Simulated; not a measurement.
Reaction (substitution at a C–C bond): `CCCCCC(C)C` + `[OH][AlH][I]` → `CC[O][AlH][I]` + `CCCC(C)C`

Calculated with an electronic-structure code (gas phase, PBE0-D4/def2-TZVP geometries, no zero-point term in ΔE). CCSD(T)/CBS adds triple-zeta CCSD(T) − MP2 to the extrapolated MP2 energy (def2 sets, frozen cores). Functionals use def2-TZVPP. Elements past krypton have def2 core potentials. For I outer-core shells are correlated without core-valence functions, which leaves a few kJ/mol of doubt a bond. Each species was taken in one conformer, which may not be the lowest.

```json
{"level": "PBE-D4", "ΔE (kJ/mol)": "39.3", "difference from CCSD(T)/CBS": "-6.9"}
{"level": "r2SCAN-D4", "ΔE (kJ/mol)": "40.1", "difference from CCSD(T)/CBS": "-6.1"}
{"level": "PBE0-D4", "ΔE (kJ/mol)": "41.8", "difference from CCSD(T)/CBS": "-4.4"}
{"level": "ωB97X-V", "ΔE (kJ/mol)": "39.4", "difference from CCSD(T)/CBS": "-6.8"}
{"level": "B2PLYP", "ΔE (kJ/mol)": "38.7", "difference from CCSD(T)/CBS": "-7.5"}
{"level": "PBE0", "ΔE (kJ/mol)": "41.2", "difference from CCSD(T)/CBS": "-5.0"}
{"level": "HF/def2-TZVPP", "ΔE (kJ/mol)": "32.2", "difference from CCSD(T)/CBS": "-14.0"}
{"level": "CCSD(T)/def2-TZVPP", "ΔE (kJ/mol)": "44.1", "difference from CCSD(T)/CBS": "-2.1"}
{"level": "HF/def2-QZVPP", "ΔE (kJ/mol)": "32.1", "difference from CCSD(T)/CBS": "-14.1"}
{"level": "MP2/CBS(def2)", "ΔE (kJ/mol)": "51.5", "difference from CCSD(T)/CBS": "5.3"}
{"level": "CCSD(T)/CBS", "ΔE (kJ/mol)": "46.2", "difference from CCSD(T)/CBS": "0"}
```

Largest T1 diagnostic among the species: 0.010.

In def2-TZVPP, CCSD(T) changes the Hartree–Fock value by +11.9 kJ/mol (the triples alone add +0.6 kJ/mol) and MP2 changes it by +17.2 kJ/mol.

CCSD(T)/CBS has its own doubt, a few kJ/mol and more with outer-core shells, so smaller differences from it don't rank the levels.

Wall times of runs on species here (5 to 26 atoms): PBE-D4/def2-TZVPP single point (4 runs), 1.5 to 8.5 s each on 2 to 6 threads, plus one NVIDIA H100 GPU for 2 of the runs; CCSD(T)/def2-TZVPP single point (4 runs), 17 s to 7.2 min each on 2 to 6 threads, plus one NVIDIA H100 GPU for 2 of the runs. They ran on various AMD EPYC, Arm Neoverse and Intel Xeon processors (where recorded). Some hosts and some GPUs were shared, and the program was a development build.
